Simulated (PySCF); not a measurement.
Members of one series of related molecules.

All values: CAM-B3LYP/def2-SVPD (PySCF) at PBE0-D3(BJ)/def2-SVP geometries, gas phase, one conformer each. Core orbitals are frozen in the response; Δα² is half the sum of the squared differences of the principal polarisabilities. Atoms past krypton carry effective core potentials. The calculation is non-relativistic apart from the core potentials, for bromine too. Dipoles and anisotropies that the point group forbids are given as zero.

(1) Rank by mean static polarisability, highest first.
A. cis-Ru(CN)2(CO)4 (`N#[C][Ru]([C]#N)(<-[C-]#[O+])(<-[C-]#[O+])(<-[C-]#[O+])<-[C-]#[O+]`)
B. cis-Ru(SiH3)2(CO)4 (`[O+]#[C-]->[Ru]([SiH3])([SiH3])(<-[C-]#[O+])(<-[C-]#[O+])<-[C-]#[O+]`)
C. cis-RuH2(CO)4 (`[H][Ru]([H])(<-[C-]#[O+])(<-[C-]#[O+])(<-[C-]#[O+])<-[C-]#[O+]`)
D. trans-RuBr2(CO)4 (`[O+]#[C-]->[Ru]([Br])([Br])(<-[C-]#[O+])(<-[C-]#[O+])<-[C-]#[O+]`)

(2) Rank by HOMO energy, highest first.
A. `N#[C][Ru]([C]#N)(<-[C-]#[O+])(<-[C-]#[O+])(<-[C-]#[O+])<-[C-]#[O+]` (cis-Ru(CN)2(CO)4)
B. `[H][Ru]([H])(<-[C-]#[O+])(<-[C-]#[O+])(<-[C-]#[O+])<-[C-]#[O+]` (cis-RuH2(CO)4)
C. `[O+]#[C-]->[Ru]([Br])([Br])(<-[C-]#[O+])(<-[C-]#[O+])<-[C-]#[O+]` (trans-RuBr2(CO)4)
D. `[O+]#[C-]->[Ru]([SiH3])([SiH3])(<-[C-]#[O+])(<-[C-]#[O+])<-[C-]#[O+]` (cis-Ru(SiH3)2(CO)4)

## Answers

(1) B (22.49 Å³), D (20.50 Å³), A (17.49 Å³), C (14.24 Å³).

(2) C (-8.64 eV), D (-9.19 eV), B (-9.63 eV), A (-10.11 eV).

All values together:

```tsv
SMILES	formula	μ (D)	HOMO (eV)	LUMO (eV)	α (Å³)	Δα (Å³)	electrons	α per electron (Å³)	ΔSCF removal energy (eV)
N#[C][Ru]([C]#N)(<-[C-]#[O+])(<-[C-]#[O+])(<-[C-]#[O+])<-[C-]#[O+]	C6N2O4Ru	8.27	-10.11	-1.51	17.49	1.45	126	0.139	–
[H][Ru]([H])(<-[C-]#[O+])(<-[C-]#[O+])(<-[C-]#[O+])<-[C-]#[O+]	C4H2O4Ru	0.80	-9.63	-0.18	14.24	2.62	102	0.140	–
[O+]#[C-]->[Ru]([SiH3])([SiH3])(<-[C-]#[O+])(<-[C-]#[O+])<-[C-]#[O+]	C4H6O4RuSi2	1.67	-9.19	-0.32	22.49	1.99	134	0.168	–
[O+]#[C-]->[Ru]([Br])([Br])(<-[C-]#[O+])(<-[C-]#[O+])<-[C-]#[O+]	C4Br2O4Ru	0.00	-8.64	-1.65	20.50	3.82	170	0.121	9.27
```

A dash marks a removal energy that wasn't run or isn't settled.

Timing: 4 timed runs behind this (TDDFT CAM-B3LYP/def2-SVPD; inputs of 11 to 17 atoms) needed 96 s to 5.7 min of wall time each, on one thread of various Arm Neoverse and Intel Xeon processors. The hosts were shared with other jobs, which can slow a run.
